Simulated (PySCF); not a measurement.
Ga(H)2(Me)(OH2) (CH7GaO), SMILES O.[GaH2][CH3] (of its parts, which are bonded in the computed structure), neutral, multiplicity 1.

Coordinates come from a PBE-D3(BJ)/def2-SVP optimisation. The structure was generated by enumeration; whether it is a known compound was not checked.

The numbers are results of PBE-D3(BJ)/def2-SVP (PySCF 2.14.0), not measurements.

Frequencies are harmonic and unscaled.

Question: Estimate the vibrational spectrum. (The exact figures need the calculation; the answer reports its results.)

Answer: 
```json
[
 {"mode": "1", "ν (cm⁻¹)": "71", "IR (km/mol)": "1.1", "moving atoms (share of kinetic energy)": "H 96 %"},
 {"mode": "2", "ν (cm⁻¹)": "95", "IR (km/mol)": "55.6", "moving atoms (share of kinetic energy)": "H 95 %"},
 {"mode": "3", "ν (cm⁻¹)": "122", "IR (km/mol)": "5.0", "moving atoms (share of kinetic energy)": "C 30 %, O 29 %, H 26 %, Ga 15 %"},
 {"mode": "4", "ν (cm⁻¹)": "264", "IR (km/mol)": "31.4", "moving atoms (share of kinetic energy)": "O 74 %, Ga 20 %"},
 {"mode": "5", "ν (cm⁻¹)": "302", "IR (km/mol)": "17.1", "moving atoms (share of kinetic energy)": "H 97 %"},
 {"mode": "6", "ν (cm⁻¹)": "408", "IR (km/mol)": "14.4", "moving atoms (share of kinetic energy)": "H 99 %"},
 {"mode": "7", "ν (cm⁻¹)": "428", "IR (km/mol)": "310.5", "moving atoms (share of kinetic energy)": "H 91 %"},
 {"mode": "8", "ν (cm⁻¹)": "548", "IR (km/mol)": "20.7", "moving atoms (share of kinetic energy)": "C 61 %, H 24 %, Ga 16 %"},
 {"mode": "9", "ν (cm⁻¹)": "613", "IR (km/mol)": "29.3", "moving atoms (share of kinetic energy)": "H 85 %, C 9 %"},
 {"mode": "10", "ν (cm⁻¹)": "624", "IR (km/mol)": "8.0", "moving atoms (share of kinetic energy)": "H 92 %"},
 {"mode": "11", "ν (cm⁻¹)": "725", "IR (km/mol)": "156.9", "moving atoms (share of kinetic energy)": "H 94 %"},
 {"mode": "12", "ν (cm⁻¹)": "737", "IR (km/mol)": "129.0", "moving atoms (share of kinetic energy)": "H 88 %, C 9 %"},
 {"mode": "13", "ν (cm⁻¹)": "747", "IR (km/mol)": "71.9", "moving atoms (share of kinetic energy)": "H 79 %, C 18 %"},
 {"mode": "14", "ν (cm⁻¹)": "1167", "IR (km/mol)": "5.0", "moving atoms (share of kinetic energy)": "H 81 %, C 19 %"},
 {"mode": "15", "ν (cm⁻¹)": "1382", "IR (km/mol)": "0.4", "moving atoms (share of kinetic energy)": "H 96 %"},
 {"mode": "16", "ν (cm⁻¹)": "1383", "IR (km/mol)": "1.9", "moving atoms (share of kinetic energy)": "H 95 %"},
 {"mode": "17", "ν (cm⁻¹)": "1575", "IR (km/mol)": "58.5", "moving atoms (share of kinetic energy)": "H 93 %"},
 {"mode": "18", "ν (cm⁻¹)": "1827", "IR (km/mol)": "334.0", "moving atoms (share of kinetic energy)": "H 98 %"},
 {"mode": "19", "ν (cm⁻¹)": "1836", "IR (km/mol)": "158.4", "moving atoms (share of kinetic energy)": "H 99 %"},
 {"mode": "20", "ν (cm⁻¹)": "2971", "IR (km/mol)": "8.1", "moving atoms (share of kinetic energy)": "H 97 %"},
 {"mode": "21", "ν (cm⁻¹)": "3065", "IR (km/mol)": "10.1", "moving atoms (share of kinetic energy)": "H 91 %, C 9 %"},
 {"mode": "22", "ν (cm⁻¹)": "3081", "IR (km/mol)": "10.2", "moving atoms (share of kinetic energy)": "H 91 %, C 9 %"},
 {"mode": "23", "ν (cm⁻¹)": "3674", "IR (km/mol)": "55.6", "moving atoms (share of kinetic energy)": "H 96 %"},
 {"mode": "24", "ν (cm⁻¹)": "3769", "IR (km/mol)": "95.5", "moving atoms (share of kinetic energy)": "H 93 %"}
]
```
